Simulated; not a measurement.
Problem. Coulomb parameter of the 4d shell of the molybdenum ion Mo2+ in the model configuration [Kr] 4d3 5s1, as a second difference U = [E(n + 0.25) + E(n - 0.25) - 2 E(n)] / (0.25)^2 with all orbitals relaxed. "Bare": the charge of the atom changes with n. "Screened": the 5s shell takes up the change at fixed total charge, which measures U(4d,4d) + U(5s,5s) - 2 U(4d,5s). Calculated with a radial shooting solver on a logarithmic mesh with Libxc functionals: scalar-relativistic Kohn-Sham, PBE, spin-unpolarised, spherical densities, finite nucleus; Fermi nuclear charge, rms radius 4.4091 fm. Estimate both.

Solution. U(bare) = 11.807 eV, U(screened by 5s) = 1.515 eV, against the Slater integral F0(4d,4d) = 14.879 eV with frozen orbitals.

Timing: 5 timed runs behind this took 0.11 s of wall time each, on one thread (processor not recorded).
